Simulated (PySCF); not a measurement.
Al(F)(Cl)(OH) (AlClFHO), SMILES [Al]([Cl])([OH])[F]. Atoms are numbered in the order given.

```xyz
5

Al     0.0271    -0.4091     0.0000
F      1.5145    -1.1351     0.0000
Cl    -0.0805     1.6623     0.0000
O     -1.3942    -1.3076     0.0000
H     -1.4605    -2.2635     0.0000
```

Geometry: PBE0-D3(BJ)/def2-SVP. The values are those of a single conformer.

Calculation: PBE/def2-TZVPD (PySCF).

Mulliken values depend strongly on the basis, most of all with diffuse functions as here. ESP charges are fitted to the potential on shells at 1.4 to 2.0 van der Waals radii. Atomic charges (e):

| atom | ESP fit | Mulliken | meta-Löwdin | IAO |
|---|---|---|---|---|
| Al1 | 1.03 | 0.48 | 1.23 | 1.31 |
| F2 | -0.43 | -0.26 | -0.53 | ___ |
| Cl3 | -0.26 | -0.18 | -0.30 | -0.33 |
| O4 | -0.77 | -0.33 | -0.76 | ___ |
| H5 | 0.42 | 0.29 | 0.36 | ___ |

Some entries are withheld; supply them. (Estimate from the structure and the level; the computed values follow.)


- F2, IAO: -0.55
- O4, IAO: -0.81
- H5, IAO: 0.38
